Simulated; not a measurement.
Question: Species: Mc. Configuration: [Rn] 5f14 6d10 7p3 7d2 (a chosen configuration; the ground configuration is not known). All-electron calculation, Dirac Kohn-Sham, LDA (Slater exchange, VWN5 correlation), spin-unpolarised, spherical densities, finite nucleus; open shells are shared between the two j in proportion to 2j + 1; Fermi nuclear charge, rms radius 6.1 fm (estimated from 0.836 A^(1/3) + 0.57 fm). Program: a radial shooting solver on a logarithmic mesh with Libxc functionals. Some entries of the table are withheld. Estimate them.

| orbital | occ. | eigenvalue (hartree) | r(max) (bohr) | <1/r> (bohr^-1) |
|---|---|---|---|---|
| 1s1/2 | 2 | -7561.435 | 0.004897 | (1) |
| 2s1/2 | 2 | -1557.466 | 0.03285 | 54.00 |
| 2p1/2 | 2 | -1523.266 | 0.02089 | 55.23 |
| 2p3/2 | 4 | -1058.973 | 0.03350 | 29.68 |
| 3s1/2 | 2 | (2) | 0.09511 | 18.74 |
| 3p1/2 | 2 | -402.4321 | 0.08601 | 18.93 |
| 3p3/2 | 4 | -289.6565 | 0.1103 | 12.14 |
| 3d3/2 | 4 | -260.3611 | 0.08314 | 12.04 |
| 3d5/2 | 6 | -241.7760 | 0.08899 | 11.10 |
| 4s1/2 | 2 | -122.0635 | 0.2109 | 7.929 |
| 4p1/2 | 2 | -113.0232 | 0.2047 | 7.899 |
| 4p3/2 | 4 | -80.59796 | 0.2490 | 5.592 |
| 4d3/2 | 4 | -66.26914 | 0.2349 | 5.427 |
| 4d5/2 | 6 | -61.19492 | 0.2461 | 5.088 |
| 4f5/2 | 6 | -42.41642 | 0.2001 | 4.880 |
| 4f7/2 | 8 | -40.90970 | 0.2048 | 4.754 |
| 5s1/2 | 2 | -32.94553 | 0.4186 | 3.671 |
| 5p1/2 | 2 | -28.79944 | 0.4207 | 3.584 |
| 5p3/2 | 4 | -19.29049 | 0.5031 | 2.688 |
| 5d3/2 | 4 | -13.18835 | 0.5175 | 2.489 |
| 5d5/2 | 6 | -11.86996 | 0.5401 | 2.347 |
| 6s1/2 | 2 | -6.81225 | 0.8202 | 1.654 |
| 6p1/2 | 2 | -5.24782 | 0.8547 | 1.549 |
| 5f5/2 | 6 | -4.60468 | 0.5728 | 1.998 |
| 5f7/2 | 8 | -4.31223 | 0.5848 | 1.945 |
| 6p3/2 | 4 | -3.12135 | 1.044 | 1.169 |
| 6d3/2 | 4 | -1.27168 | 1.212 | 0.9345 |
| 6d5/2 | 6 | -1.08155 | 1.281 | 0.8712 |
| 7s1/2 | 0 | -0.98758 | 1.782 | 0.6605 |
| 7p1/2 | 1 | -0.59934 | 2.000 | 0.5662 |
| 7p3/2 | 2 | -0.32922 | 2.586 | 0.4197 |
| 7d3/2 | 0.8 | -0.05140 | 4.319 | 0.2261 |
| 7d5/2 | 1.2 | -0.04360 | 4.704 | 0.2083 |

Answer: 
(1) 1s1/2 <1/r> (bohr^-1): 199.3
(2) 3s1/2 eigenvalue (hartree): -420.3514

The calculation behind this took 0.32 s (wall time) on one thread (processor not recorded).
